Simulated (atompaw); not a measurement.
## Plane-wave convergence, PAW (atompaw) potential for Ag

```
Element                 : Ag
Generator               : atompaw 4.2.0.5
Type                    : PAW
Functional              : PBE
Relativity              : non-relativistic
Frozen core             : [Kr]
Valence charge          : 11
Reference configuration : 4d9 5s0 5p0 (charge +2)
Partial waves           : 5s (bound, empty): rc 2.30 bohr; 5s channel at -0.75 Ry: rc 2.25 bohr; 5p (bound, empty): rc 2.30 bohr; 5p channel at -0.3 Ry: rc 2.30 bohr; 4d (bound): rc 1.80 bohr; 4d channel at -1.55 Ry: rc 1.80 bohr
Local potential         : ultrasoft scheme with l = 3 at 0 Ry, radius 1.80 bohr
Core correction         : smooth core density matched at 1.65 bohr
Augmentation charge     : besselshape compensation charge, radius 2.15 bohr; PAW radius 2.30 bohr; waves and projectors: custom rrkj vanderbiltortho
```

The pseudo-atom Hamiltonian at the reference potential is diagonalised in spherical Bessel functions j_l(qr) that vanish at 20 bohr, with q² up to the cutoff. All-electron valence levels (Ry): 5s -1.4590, 5p -1.0360, 4d -2.1519.

How do the lowest levels (Ry) of each channel move with the cutoff, and are there ghosts?

```csv
cutoff (Ry),s #1,s #2,p #1,p #2,p #3,d #1,f #1,f #2,Σ f·Δε (mRy)
8,-1.5849,-1.4545,-1.0350,-0.4128,-0.2246,-1.1266,-0.2811,-0.1624,9228.1
10,-3.3297,-1.4582,-1.0356,-0.4130,-0.2246,-1.3375,-0.2816,-0.1629,7329.9
15,-6.5798,-1.4589,-1.4479,-1.0358,-0.4130,-1.7741,-0.2825,-0.1639,3400.5
18,-7.9051,-1.4590,-1.9808,-1.0360,-0.4131,-2.0002,-0.2828,-0.1642,1365.5
25,-8.6119,-1.4590,-2.6286,-1.0360,-0.4131,-2.1269,-0.2832,-0.1646,225.2
30,-8.7933,-1.4590,-2.7733,-1.0360,-0.4131,-2.1483,-0.2833,-0.1647,32.8
35,-8.8631,-1.4590,-2.8379,-1.0360,-0.4131,-2.1512,-0.2833,-0.1648,7.1
45,-8.8970,-1.4590,-2.8722,-1.0361,-0.4131,-2.1514,-0.2833,-0.1648,4.8
50,-8.9019,-1.4590,-2.8760,-1.0361,-0.4131,-2.1518,-0.2833,-0.1648,1.8
60,-8.9036,-1.4590,-2.8785,-1.0361,-0.4131,-2.1519,-0.2833,-0.1648,0.6
70,-8.9039,-1.4590,-2.8789,-1.0361,-0.4131,-2.1519,-0.2833,-0.1648,0.5
400,-8.9039,-1.4590,-2.8790,-1.0361,-0.4131,-2.1520,-0.2833,-0.1648,0.0
```

Result: ghost states, extra bound levels that the all-electron valence spectrum of the same l lacks: s at -121.1 eV, p at -39.2 eV (a true bound ghost makes a file unfit for plane-wave use); 10 mRy is reached at 35 Ry and 1 mRy at 55 Ry.

Timing: the atompaw run behind this took 0.37 s on one thread (processor not recorded).
